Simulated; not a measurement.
The magnesium ion Mg3+, 9 electrons, occupied as [He] 2s2 2p4.75 3d0.25 (fractional occupations, a model configuration).

Method: scalar-relativistic Kohn-Sham, HCTH/407, spin-unpolarised, spherical densities, finite nucleus; Fermi nuclear charge, rms radius 3.057 fm; computed with a radial shooting solver on a logarithmic mesh with Libxc functionals.

Energy parts (hartree):
total: -195.79385
kinetic: 195.96125
electron-nucleus: -451.97409
Hartree: 75.10626
exchange-correlation: -14.88727

Orbitals (lengths in bohr, moments of r in powers of bohr):
orbital  occ.  eigenvalue (hartree)     <r>   <1/r>    <r^2>     <r^4>
1s          2             -48.64416  0.1306   11.62  0.02299  0.001372
2s          2              -4.95628  0.6640   2.199   0.5254    0.5055
2p       4.75              -3.75465  0.6304   2.087   0.4986    0.5426
3d       0.25              -0.69415   2.677  0.4472    8.317     115.5

The highest occupied level is 3d at -18.889 eV. The density falls to 0.001 e/bohr^3 at r = 2.70 bohr.

Empty levels of this run are not shown, since the potential may be unsettled where no density lies.

Time and hardware: the run behind this took 0.16 s of wall time on one thread (processor not recorded).
